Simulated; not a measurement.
Species: neutral meitnerium. Configuration: [Rn] 5f14 6d7 7s2 (a chosen configuration; the ground configuration is not known). All-electron calculation, Dirac Kohn-Sham, XLYP, spin-unpolarised, spherical densities, point nucleus; open shells fill j = l - 1/2 first. Program: a radial shooting solver on a logarithmic mesh with Libxc functionals.

Normalised radial functions P(r) = r R(r) (large component), r in bohr:

```
   r/bohr * 5f5/2, o 5f7/2 (the largest magnitude, 1.23, reaches the edge; | marks zero, & curves that meet)
 0.001382                             &
 0.001888                             &
 0.002579                             &
 0.003524                             &
 0.004853                             &
  0.00663                             &
 0.009057                             &
  0.01237                             &
   0.0169                             &
  0.02309                             &
  0.03155                             o*
  0.04345                             |&
  0.05936                             |  &
  0.08109                             |     &
   0.1108                             |         o*
   0.1513                             |              &
   0.2068                             |             &
   0.2825                             |    *o
    0.389                 *o          |
   0.5314    *o                       |
    0.726  &                          |
   0.9918         o*                  |
    1.355                   &         |
    1.851                         o*  |
    2.529                            &|
    3.483                             &
    4.758                             &
      6.5                             &
     8.88                             &
```

5f5/2: eigenvalue -51.124 eV, 1 radial node at r = 0.313 bohr, <r> = 0.769 bohr, 90 % of the charge inside 1.17 bohr. 5f7/2: eigenvalue -46.217 eV, 1 radial node at r = 0.319 bohr, <r> = 0.788 bohr, 90 % of the charge inside 1.20 bohr.

Timing: the calculation behind this took 0.26 s of wall time on one thread (processor not recorded).
